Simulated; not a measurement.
Coulomb parameter of the 6d shell of neutral bohrium in the model configuration [Rn] 5f14 6d4 7s2 7p1, as a second difference U = [E(n + 0.5) + E(n - 0.5) - 2 E(n)] / (0.5)^2 with all orbitals relaxed. "Bare": the charge of the atom changes with n. "Screened": the 7p shell takes up the change at fixed total charge, which measures U(6d,6d) + U(7p,7p) - 2 U(6d,7p). Method: scalar-relativistic Kohn-Sham, LDA (Slater exchange, Perdew-Wang correlation), spin-unpolarised, spherical densities, finite nucleus; Fermi nuclear charge, rms radius 5.97 fm (estimated from 0.836 A^(1/3) + 0.57 fm); computed with a radial shooting solver on a logarithmic mesh with Libxc functionals. Estimate both.

Answer. U(bare) = 7.802 eV, U(screened by 7p) = 1.619 eV, against the Slater integral F0(6d,6d) = 11.845 eV with frozen orbitals. The step up makes a negative ion, whose loosely bound charge lowers the bare value.

Time and hardware: 5 timed runs behind this took 0.19 to 0.21 s of wall time each (median 0.2 s), on one thread (processor not recorded).
